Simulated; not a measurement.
Results of a calculation; reference values are marked as such.
Species: Ti II. Configuration: [Ar] 3d2 4s1.

Level of theory: non-relativistic Kohn-Sham, LDA (Slater exchange, Perdew-Wang correlation), spin-polarised, spherical densities, point nucleus; open shells are filled with parallel spins first (a radial shooting solver on a logarithmic mesh with Libxc functionals).

Energy parts (eV):
part                      energy
total                 -23049.198
kinetic                23016.707
electron-nucleus      -54499.659
Hartree                 9514.029
exchange-correlation   -1080.275

Orbitals (lengths in bohr, moments of r in powers of bohr; r(max) is where P^2 peaks):
\begin{tabular}{lrrrrr}
orbital & occ. & eigenvalue (eV) & <1/r> & r(max) & <r^2> \\ \hline
1s up & 1 & -4831.147 & 21.48 & 0.04623 & 0.006633 \\
1s down & 1 & -4831.108 & 21.48 & 0.04623 & 0.006633 \\
2s up & 1 & -536.8581 & 4.478 & 0.2720 & 0.1277 \\
2s down & 1 & -536.1926 & 4.482 & 0.2719 & 0.1275 \\
2p up & 3 & -450.4692 & 4.424 & 0.2205 & 0.1048 \\
2p down & 3 & -449.9471 & 4.427 & 0.2204 & 0.1045 \\
3s up & 1 & -69.4431 & 1.384 & 0.8758 & 1.193 \\
3s down & 1 & -67.6280 & 1.384 & 0.8759 & 1.193 \\
3p up & 3 & -46.7183 & 1.262 & 0.9028 & 1.400 \\
3p down & 3 & -44.9032 & 1.262 & 0.9029 & 1.399 \\
3d up & 2 & -12.4510 & 0.9010 & 0.9691 & 2.940 \\
3d down & 0 & -10.5947 & 0.8992 & 0.9704 & 3.008 \\
4s up & 1 & -11.0384 & 0.4173 & 2.722 & 11.10 \\
4s down & 0 & -9.4089 & 0.4002 & 2.778 & 12.17 \\
\end{tabular}

The highest occupied level is 4s up at -11.038 eV. Virial ratio -V/T = 2.00141. For comparison, the ionisation energy in NIST's Atomic Spectra Database is 13.576 eV (measured). In exact Kohn-Sham theory the highest level is minus the ionisation energy, but local and semilocal functionals leave it too shallow, through self-interaction and a potential that decays too fast; potentials with the right tail come closer. Spin moment in Bohr magnetons: 3. Summed over all electrons, <r^2> = 28.66 bohr^2, which gives a Langevin (diamagnetic) susceptibility term of -22.7 x 10^-6 cm^3/mol. The spin density at the nucleus is 3.575 e/bohr^3 (1s 0.024, 2s -0.456, 3s 0.082, 4s 3.926), a Fermi contact field of 187 T.

Timing: the run behind this took 0.17 s (wall time) on one thread (processor not recorded).
